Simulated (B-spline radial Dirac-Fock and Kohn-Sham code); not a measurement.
Core and valence levels of Th

System: atomic thorium, configuration 1s2 2s2 2p6 3s2 3p6 3d10 4s2 4p6 4d10 4f14 5s2 5p6 5d10 6s2 6p6 6d2 7s2; nuclear rms radius 5.7848 fm (A = 232).

Level of theory: Dirac-Fock ΔSCF + Breit + QED; a radial atomic solver. Correlation energy is missing from these numbers. Energies are counted from the vacuum level.

All terms are in eV, carry their sign (relaxation lowers the binding energy) and add up to the binding energy; ⟨r⟩ is the mean radius of the orbital in the initial state.

| subshell | −ε (Koopmans) | relaxation | Breit | QED | binding energy | ⟨r⟩ (bohr) |
| --- | --- | --- | --- | --- | --- | --- |
| K (1s) | 110435.5 | -103.30 | -444.44 | -236.79 | 109650.9 | 0.014 |
| L1 (2s) | 20641.3 | -62.04 | -54.38 | -38.58 | 20486.3 | 0.058 |
| L2 (2p1/2) | 19861.6 | -67.74 | -90.02 | -2.58 | 19701.3 | 0.048 |
| L3 (2p3/2) | 16424.5 | -62.05 | -48.90 | -4.87 | 16308.7 | 0.057 |
| M1 (3s) | 5254.8 | -35.13 | -10.54 | -9.06 | 5200.1 | 0.152 |
| M2 (3p1/2) | 4901.8 | -36.68 | -17.93 | -0.85 | 4846.3 | 0.143 |
| M3 (3p3/2) | 4106.1 | -33.56 | -9.00 | -1.27 | 4062.3 | 0.161 |
| M4 (3d3/2) | 3545.9 | -37.20 | -7.79 | 0.67 | 3501.6 | 0.139 |
| M5 (3d5/2) | 3384.0 | -36.15 | -5.07 | 0.26 | 3343.0 | 0.144 |
| N1 (4s) | 1365.8 | -16.32 | -2.29 | -2.36 | 1344.9 | 0.331 |
| N2 (4p1/2) | 1206.8 | -16.46 | -4.05 | -0.15 | 1186.1 | 0.330 |
| N3 (4p3/2) | 999.1 | -14.82 | -1.69 | -0.27 | 982.3 | 0.365 |
| N4 (4d3/2) | 743.5 | -15.04 | -1.17 | 0.21 | 727.5 | 0.363 |
| N5 (4d5/2) | 704.8 | -14.55 | -0.53 | 0.12 | 689.9 | 0.374 |
| N6 (4f5/2) | 368.3 | -15.23 | 0.13 | 0.19 | 353.4 | 0.367 |
| N7 (4f7/2) | 358.6 | -14.97 | 0.41 | 0.15 | 344.2 | 0.372 |
| O1 (5s) | 314.8 | -6.83 | -0.42 | -0.54 | 307.0 | 0.702 |
| O2 (5p1/2) | 251.7 | -6.60 | -0.77 | 0.00 | 244.3 | 0.733 |
| O3 (5p3/2) | 204.3 | -5.94 | -0.23 | -0.03 | 198.1 | 0.808 |
| O4 (5d3/2) | 108.3 | -5.35 | -0.07 | 0.07 | 103.0 | 0.914 |
| O5 (5d5/2) | 101.2 | -5.15 | 0.05 | 0.05 | 96.13 | 0.941 |
| P1 (6s) | 56.22 | -2.41 | -0.06 | -0.10 | 53.65 | 1.559 |
| P2 (6p1/2) | 35.85 | -2.19 | -0.11 | 0.01 | 33.56 | 1.733 |
| P3 (6p3/2) | 27.27 | -1.80 | -0.02 | 0.01 | 25.46 | 1.950 |
| P4,5 (6d) | 5.87 | -0.71 | 0.01 | 0.01 | 5.18 | 3.162 |
| Q1 (7s) | 5.70 | -0.27 | -0.01 | -0.01 | 5.41 | 4.307 |

For the deepest level, K (1s), the Breit terms make up -0.405 % of the binding energy, QED -0.216 % and orbital relaxation -0.094 %.

Going to the tabulated ground configuration of the next ion removes an electron from P4,5 (6d), computed at 5.18 eV. NIST lists 6.3067 eV as the ionisation energy of this species (measured), +1.12 eV from the computed value. Where a p, d or f shell is open in either ion the computed value averages over both j values and all terms, while the table refers to the lowest levels; that difference holds spin-orbit splitting (largest in heavy or highly charged ions), term energies where several electrons share open shells, and correlation, and it can reach 10 % or more.
